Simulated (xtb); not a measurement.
FGa (SMILES [F][Ga]), singlet, from a rough starting geometry (GFN-xTB shapes and energies of metal compounds can be far from the true ones).

Input for xtb:
```
$ xtb mol.xyz --gfn 2 --opt vtight --json

# file mol.xyz
2

Ga    -0.55783220    -0.45326695    -0.65812658
F      0.47351573     0.42622005     0.63946246
```

Task: What dipole moment does GFN2-xTB in xtb give?

Result: 3.60 D

Task: Estimate the total energy at the end of the optimisation that GFN2-xTB returns for this input.

Result: -6.0380 Eh

Task: Estimate the HOMO-LUMO gap that GFN2-xTB returns for this input.

Result: 6.43 eV
